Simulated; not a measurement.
The astatine ion At+, 84 electrons, occupied as [Hg] 6p4. Calculated with a radial shooting solver on a logarithmic mesh with Libxc functionals: scalar-relativistic Kohn-Sham, r2SCAN, spin-polarised, spherical densities, finite nucleus; open shells are filled with parallel spins first (spin-orbit coupling, left out, can overturn this in heavy ions); meta-GGA in the generalised Kohn-Sham scheme; Fermi nuclear charge, rms radius 5.5391 fm.

Normalised radial functions P(r) = r R(r), r in bohr:

r,5d down,6s down,6p up
0.001972,0.0001,0.0668,0.0036
0.002673,0.0002,0.0786,0.0058
0.003623,0.0005,0.0896,0.0094
0.00491,0.0010,0.0975,0.0152
0.006601,0.0022,0.0989,0.0237
0.008946,0.0049,0.0889,0.0366
0.01212,0.0107,0.0618,0.0546
0.01643,0.0226,0.0140,0.0772
0.02227,0.0460,-0.0518,0.1008
0.03018,0.0889,-0.1186,0.1156
0.04058,0.1572,-0.1515,0.1061
0.05499,0.2546,-0.1097,0.0540
0.07453,0.3540,0.0225,-0.0419
0.101,0.3862,0.1761,-0.1392
0.1369,0.2530,0.1967,-0.1494
0.184,-0.0714,-0.0020,-0.0170
0.2494,-0.4521,-0.2647,0.1796
0.338,-0.5477,-0.2313,0.2107
0.4581,-0.1432,0.1639,-0.0327
0.6209,0.5486,0.4550,-0.3201
0.8348,1.0245,0.2078,-0.3007
1.131,1.0174,-0.4116,0.0848
1.533,0.6607,-0.8238,0.5386
2.078,0.2919,-0.7625,0.7373
2.816,0.0855,-0.4352,0.6122
3.786,0.0160,-0.1599,0.3385
5.132,0.0014,-0.0323,0.1146
6.955,0.0000,-0.0031,0.0218

5d down: eigenvalue -49.431 eV, 2 radial nodes at r = 0.174, 0.490 bohr, <r> = 1.12 bohr, 90 % of the charge inside 1.66 bohr. 6s down: eigenvalue -27.460 eV, 5 radial nodes at r = 0.0176, 0.0714, 0.184, 0.410, 0.931 bohr, <r> = 1.92 bohr, 90 % of the charge inside 2.78 bohr. 6p up: eigenvalue -15.494 eV, 4 radial nodes at r = 0.0661, 0.189, 0.444, 1.07 bohr, <r> = 2.45 bohr, 90 % of the charge inside 3.58 bohr.

Cost: the run behind this took 0.26 s on one thread (processor not recorded).
